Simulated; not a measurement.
`[OH][Al]([OH])[F]` + `CC(C)[SiH2]Cl` → `C[CH](C)[Al]([OH])[OH]` + `F[SiH2]Cl`  (redistribution)

Computed with an electronic-structure code on PBE0-D4/def2-TZVP structures; ΔE is electronic, products minus reactants. CBS: MP2 limit from def2 TZ/QZ plus the TZ coupled-cluster correction, frozen cores. This one scheme is used for every species. Functionals use def2-TZVPP. B3LYP here is the variant with VWN-RPA as its local correlation; programs differ in this. One conformer a species, not always the lowest.

Is it downhill or uphill in electronic energy at CCSD(T)/CBS, and by how much? (Best estimate.)

The calculation gave: Uphill: ΔE = +61.2 kJ/mol.

What do these levels give: r2SCAN-D4, PBE0-D4, ωB97X-V, ωB97M-V, B2PLYP, PBE, r2SCAN, B3LYP, MP2/def2-TZVPP, CCSD/def2-TZVPP, CCSD(T)/def2-TZVPP, HF/CBS(def2)? (Best estimate.)

The program gave: r2SCAN-D4 59.6, PBE0-D4 60.2, ωB97X-V 58.9, ωB97M-V 57.6, B2PLYP 57.4, PBE 54.0, r2SCAN 58.8, B3LYP 52.9, MP2/def2-TZVPP 65.4, CCSD/def2-TZVPP 61.6, CCSD(T)/def2-TZVPP 61.7, HF/CBS(def2) 55.9 kJ/mol.

Largest T1 diagnostic among the species: 0.012.

From PBE to PBE0 (25 % exact exchange), in def2-TZVPP and without D4, ΔE moves by +3.1 kJ/mol. In def2-TZVPP, CCSD(T) changes the Hartree–Fock value by +5.7 kJ/mol (the triples alone add +0.1 kJ/mol) and MP2 changes it by +9.4 kJ/mol.

Wall-clock times of runs on species here (5 to 15 atoms): PBE0-D4/def2-TZVPP single point (4 runs), 2.5 to 14 s each on 2 to 4 threads, plus one NVIDIA H100 GPU for one of the runs; PBE0-D4/def2-TZVP vibrational analysis (3 runs), 21 s to 3.6 min each on 2 to 4 threads. They ran on AMD EPYC 7B13 or AMD EPYC 7R13 (where recorded). Some hosts and some GPUs were shared, so the times are rough. The program was a development build.
